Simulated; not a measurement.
Question: Species: the americium ion Am73+. Configuration: [Ar] 3d4 (the NIST ground configuration). All-electron calculation, scalar-relativistic Kohn-Sham, exchange-only r2SCAN, spin-polarised, spherical densities, finite nucleus; open shells are filled with parallel spins first (spin-orbit coupling, left out, can overturn this in heavy ions); meta-GGA in the generalised Kohn-Sham scheme; Fermi nuclear charge, rms radius 5.9048 fm. Program: a radial shooting solver on a logarithmic mesh with Libxc functionals. Some entries of the table are withheld. Estimate them.

orbital,occ.,eigenvalue (hartree),<1/r> (bohr^-1),<r^2> (bohr^2)
1s up,1,-4828.866,130.0,0.0002389
1s down,1,-4828.864,130.0,0.0002389
2s up,1,-1085.357,30.84,0.003515
2s down,1,-1084.041,30.88,0.003508
2p up,3,(1),25.30,0.003183
2p down,3,(2),25.33,0.003174
3s up,1,-413.7436,11.88,(3)
3s down,1,-412.1357,11.83,(4)
3p up,3,-369.4354,10.33,0.02205
3p down,3,-367.8665,10.30,0.02214
3d up,4,(5),9.545,0.01775
3d down,0,(6),9.525,0.01786

Answer: 
(1) 2p up eigenvalue (hartree): -929.6661
(2) 2p down eigenvalue (hartree): -928.5316
(3) 3s up <r^2> (bohr^2): 0.02089
(4) 3s down <r^2> (bohr^2): 0.02097
(5) 3d up eigenvalue (hartree): -337.5198
(6) 3d down eigenvalue (hartree): -335.4746

The run behind this took 0.13 s of wall time on one thread (processor not recorded).
